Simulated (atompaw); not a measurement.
# Pseudopotential generation for Yb (Z = 70): PAW (atompaw), PBE, scalar-relativistic.

| Quantity | Value |
| --- | --- |
| Element | ytterbium (Yb) |
| Generator | atompaw 4.2.0.5 |
| Type | PAW |
| Functional | PBE |
| Relativity | scalar-relativistic |
| Frozen core | [Kr] 4d10 |
| Valence charge | 24 |
| Reference configuration | 4f13 5s2 5p6 5d0 6s0 6p0 (charge +3) |
| Partial waves | 5s (bound): rc 2.00 bohr; 6s (bound, empty): rc 2.30 bohr; 5p (bound): rc 2.05 bohr; 6p (bound, empty): rc 2.70 bohr; 5d (bound, empty): rc 2.80 bohr; 5d channel at -0.8 Ry: rc 2.80 bohr; 4f (bound): rc 0.75 bohr; 4f channel at -0.4 Ry: rc 0.75 bohr |
| Local potential | troulliermartins scheme with l = 4 at 1 Ry, radius 2.10 bohr |
| Core correction | smooth core density matched at 2.70 bohr |
| Augmentation charge | besselshape compensation charge, radius 2.65 bohr; PAW radius 2.80 bohr; waves and projectors: custom polynom2 7 10 vanderbiltortho |

All-electron outer shells of the reference configuration (PBE, scalar-relativistic, ld1.x):

```json
{"shell": "4p", "level (eV)": "-372.32", "outermost node (bohr)": "0.26", "outermost maximum (bohr)": "0.48"}
{"shell": "4d", "level (eV)": "-211.82", "outermost node (bohr)": "0.24", "outermost maximum (bohr)": "0.49"}
{"shell": "5s", "level (eV)": "-85.77", "outermost node (bohr)": "0.58", "outermost maximum (bohr)": "1.07"}
{"shell": "5p", "level (eV)": "-57.10", "outermost node (bohr)": "0.62", "outermost maximum (bohr)": "1.21"}
{"shell": "4f", "level (eV)": "-36.00", "outermost node (bohr)": "–", "outermost maximum (bohr)": "0.48"}
{"shell": "5d", "level (eV)": "-25.06", "outermost node (bohr)": "0.70", "outermost maximum (bohr)": "1.67"}
{"shell": "6s", "level (eV)": "-24.25", "outermost node (bohr)": "1.41", "outermost maximum (bohr)": "2.66"}
{"shell": "6p", "level (eV)": "-18.02", "outermost node (bohr)": "1.66", "outermost maximum (bohr)": "3.16"}
```

Problem. Is a potential produced?

Solution. No. atompaw 4.2.0.5 stopped with "atompaw: The overlap operator has at least one negative eigenvalue!": the overlap operator built from these waves and projectors is not positive definite.

Cost: the atompaw run behind this lasted 13 s of wall time on one thread (processor not recorded).
